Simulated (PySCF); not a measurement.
Sb(Cl)2(Me) (CH3Cl2Sb), SMILES [CH3][Sb]([Cl])[Cl].

Coordinates come from a B3LYP-D3(BJ)/def2-SVP optimisation. A frequency run showed that this geometry is not a minimum. The structure was generated by enumeration; whether it is a known compound was not checked. The def2 effective core potentials stand for the cores of Sb; spin–orbit coupling is left out.

Two levels are set side by side: PBE/def2-TZVP (PySCF) and r2SCAN/def2-TZVP (PySCF). Same geometry, gas phase. Differences are taken from unrounded values.

| quantity | PBE |
|---|---|
| orbital gap (eV) | 4.05 |
| highest occupied level (eV) | -6.61 |
| lowest empty level (eV) | -2.56 |
| dipole moment (D) | 3.17 |
| mean polarisability (bohr³) | 79.2 |

Question: These are the PBE values. What does r2SCAN give? (Estimate from the structure and the level; the computed values follow.)

Answer: 
```csv
quantity,r2SCAN,PBE minus r2SCAN
orbital gap (eV),4.48,-0.43
highest occupied level (eV),-6.89,0.28
lowest empty level (eV),-2.41,-0.15
dipole moment (D),3.30,-0.13
mean polarisability (bohr³),77.4,1.8
```

Rough cost on one machine, each run with all the roots and properties that it gave: r2SCAN against PBE about 4 times.
